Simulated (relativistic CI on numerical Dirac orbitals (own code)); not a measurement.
## Level scheme of Pa31+

Method of calculation: Dirac-Coulomb-Breit CI, orbitals from a KLI potential per configuration, QED by a radiative potential, unscaled Slater integrals (own radial code, finite nucleus).

Configurations in the expansion (outside the closed core [Ar] 3d10 4s2): 4p6.4d10.4f14, 4p6.4d10.4f13.5s, 4p6.4d10.4f12.5s2, 4p6.4d10.4f13.5p, 4p6.4d10.4f12.5s.5p, 4p6.4d10.4f12.5p2, 4p6.4d10.4f13.5d, 4p6.4d10.4f12.5s.5d, 4p6.4d9.4f13.5s2, 4p6.4d10.4f12.5p.5d, 4p6.4d9.4f14.5s, 4p6.4d10.4f13.5f, 4p6.4d9.4f13.5s.5p, 4p6.4d10.4f13.6s, 4p6.4d10.4f12.5d2, 4p6.4d9.4f14.5p, 4p6.4d10.4f13.6p, 4p6.4d10.4f13.5g, 4p6.4d9.4f13.5p2, 4p6.4d9.4f13.5s.5d, 4p6.4d10.4f13.6d, 4p5.4d10.4f13.5s2, 4p6.4d8.4f14.5s2, 4p6.4d9.4f14.5d, 4p6.4d9.4f13.5p.5d, 4p6.4d10.4f13.6f, 4p6.4d10.4f13.7s, 4p5.4d10.4f13.5s.5p, 4p6.4d8.4f14.5s.5p, 4p6.4d10.4f13.7p, 4p5.4d10.4f14.5s, 4p6.4d9.4f13.5d2, 4p6.4d9.4f14.5f, 4p5.4d10.4f13.5p2, 4p6.4d8.4f14.5p2, 4p6.4d9.4f14.6s. Levels of other configurations are missing.

```csv
No.,Configuration,Term,J,E (Ry),%,Lifetime (s)
41,4f12(1D).5s<2D>.5p,3D°,1,26.8877,46,7.36e-11
42,4f12(3F).5s<4F>.5p,5G°,3,26.9072,26,9.05e-11
43,4f12(1D).5s<2D>.5p,3F°,2,26.9303,26,6.61e-11
44,4f12(1G).5s<2G>.5p,3G°,4,26.9367,23,7.84e-10
45,4p6.4d10.4f12.5s.5p,3D°,3,26.9981,19,2.23e-10
46,4p6.4d10.4f12.5s.5p,3H°,5,27.1760,22,7.05e-11
47,4f12(1S).5s<2S>.5p,3P°,0,27.1799,50,1.60e-08
48,4f12(3H).5s<4H>.5p,5I°,6,27.1843,31,6.73e-11
49,4p6.4d10.4f12.5s.5p,3G°,4,27.2409,25,6.27e-11
50,4f12(3F).5s<4F>.5p,5F°,2,27.2573,27,1.58e-10
51,4f12(1G).5s<2G>.5p,3F°,4,27.3107,20,6.74e-11
52,4f12(3F).5s<4F>.5p,3G°,5,27.3216,26,6.79e-11
53,4f12(3H).5s<4H>.5p,3G°,3,27.3583,26,6.35e-11
54,4f12(3F).5s<4F>.5p,5G°,4,27.3627,31,6.52e-11
55,4f12(3F).5s<2F>.5p,3G°,3,27.3650,29,5.98e-11
56,4f12(3F).5s<2F>.5p,3F°,2,27.4500,30,1.03e-10
57,4f12(1I).5s<2I>.5p,3K°,6,27.4887,42,3.24e-09
58,4f12(3P).5s<4P>.5p,5D°,1,27.5043,66,1.20e-10
59,4f12(3P).5s<4P>.5p,5P°,1,27.5495,42,1.02e-10
60,4f12(1G).5s<2G>.5p,3H°,4,27.6868,35,7.02e-10
61,4f12(3P).5s<2P>.5p,3D°,2,27.7061,22,4.73e-11
62,4f12(3P).5s<4P>.5p,3D°,3,27.7071,25,5.92e-11
63,4f12(3P).5s<2P>.5p,3P°,1,27.7601,32,8.09e-11
64,4f12(1I).5s<2I>.5p,3H°,6,27.8040,42,7.86e-11
65,4f12(1I).5s<2I>.5p,3K°,7,27.8372,44,6.48e-11
66,4f12(1I).5s<2I>.5p,3I°,5,27.8739,36,2.64e-11
67,4f12(3P).5s<4P>.5p,5D°,2,27.9442,39,1.42e-11
68,4f12(3P).5s<2P>.5p,3D°,1,27.9726,57,7.11e-11
69,4f12(3P).5s<2P>.5p,3P°,0,27.9774,51,6.24e-11
70,4f12(3H).5s<2H>.5p,3I°,5,28.0426,35,6.31e-11
71,4f12(3H).5s<2H>.5p,3H°,4,28.0848,22,6.64e-11
72,4f12(1D).5s<2D>.5p,3D°,2,28.0918,30,1.22e-10
73,4f12(3H).5s<4H>.5p,3G°,3,28.1018,41,5.11e-11
74,4p6.4d10.4f13.5d,3P°,2,28.1570,62,1.51e-12
75,4p6.4d10.4f13.5d,3H°,5,28.2994,50,1.30e-12
76,4p6.4d10.4f13.5d,3D°,3,28.3851,27,1.98e-12
77,4f12(1D).5s<2D>.5p,3F°,3,28.4123,17,3.33e-12
78,4f12(1D).5s<2D>.5p,3D°,1,28.4577,40,4.12e-11
79,4p6.4d10.4f13.5d,3G°,4,28.4595,44,1.23e-12
80,4f12(1D).5s<2D>.5p,3P°,2,28.4637,21,3.79e-11
81,4f12(1S).5s<2S>.5p,3P°,0,28.9515,81,2.71e-09
82,4p6.4d10.4f13.5d,3P°,1,29.0150,58,1.53e-12
83,4p6.4d10.4f13.5d,3H°,4,29.0488,85,1.26e-12
84,4p6.4d10.4f13.5d,3F°,2,29.1319,61,1.32e-12
85,4p6.4d10.4f13.5d,3H°,6,29.1984,100,3.11e-12
86,4p6.4d10.4f13.5d,1D°,2,29.2364,71,2.88e-12
87,4p6.4d10.4f13.5d,3G°,3,29.2707,71,1.27e-12
88,4f12(1S).5s<2S>.5p,3P°,1,29.3055,52,9.28e-12
89,4p6.4d10.4f13.5d,3F°,4,29.3891,60,3.01e-12
90,4p6.4d10.4f13.5d,1F°,3,29.3908,55,2.85e-12
91,4p6.4d10.4f13.5d,3G°,5,29.4230,82,3.02e-12
92,4p6.4d10.4f13.5d,1P°,1,29.4939,84,4.36e-13
93,4p6.4d10.4f13.5d,3P°,0,29.7845,100,3.29e-12
94,4p6.4d10.4f13.5d,3D°,1,29.9790,58,1.84e-12
95,4p6.4d10.4f13.5d,3H°,5,30.0268,49,3.10e-12
96,4p6.4d10.4f13.5d,3D°,2,30.0811,50,3.09e-12
97,4p6.4d10.4f13.5d,3F°,3,30.1708,48,3.07e-12
98,4p6.4d10.4f13.5d,3G°,4,30.2037,53,3.01e-12
99,4f12(3H).5s<4H>.5p,5I°,8,31.1772,96,5.82e-07
100,4f12(3F).5s<4F>.5p,5G°,6,31.3358,48,1.85e-10
101,4f12(1G).5s<2G>.5p,3G°,5,31.3729,33,3.46e-10
102,4f12(3H).5s<4H>.5p,5H°,7,31.3865,54,9.45e-10
103,4f12(3H).5s<2H>.5p,3G°,4,31.4040,46,9.69e-10
104,4f12(3F).5s<2F>.5p,3F°,4,31.4633,36,9.32e-10
105,4f12(1G).5s<2G>.5p,3G°,5,31.4703,36,1.18e-10
106,4f12(1G).5s<2G>.5p,3H°,6,31.5160,37,4.88e-09
107,4f12(1G).5s<2G>.5p,3F°,3,31.5195,35,3.70e-10
108,4f12(1G).5s<2G>.5p,3F°,2,31.5437,48,5.37e-10
109,4f12(3H).5p2(1S),3H,6,31.6406,39,1.06e-11
110,4f12(3F).5p2(1S),3F,4,31.7512,29,1.06e-11
```

Energies count from the lowest computed level; ° marks odd parity; lifetimes are radiative, by E1, M1, E2, M2 decay to levels of this space only. Percentages are summed over parent terms; the parents shown are those of the largest component, closed shells are left out there, and <> holds an intermediate term.

The mean weight of the leading LS term, summed over parents, in these 70 levels is 45 %, and that of the leading jj configuration (from the same eigenvectors) 91 %, so jj coupling describes them better and the LS labels are nominal.

At this charge energies of transitions that change n are usually good to better than 1 %, and those within a shell (Δn = 0) to a few per cent.

LS names give the leading component of a level, which can be under half, so a name can repeat, a term be missing and a line seem to break the LS rules.

Timing: the run behind this took 4.8 s (wall time) on one thread (processor not recorded).
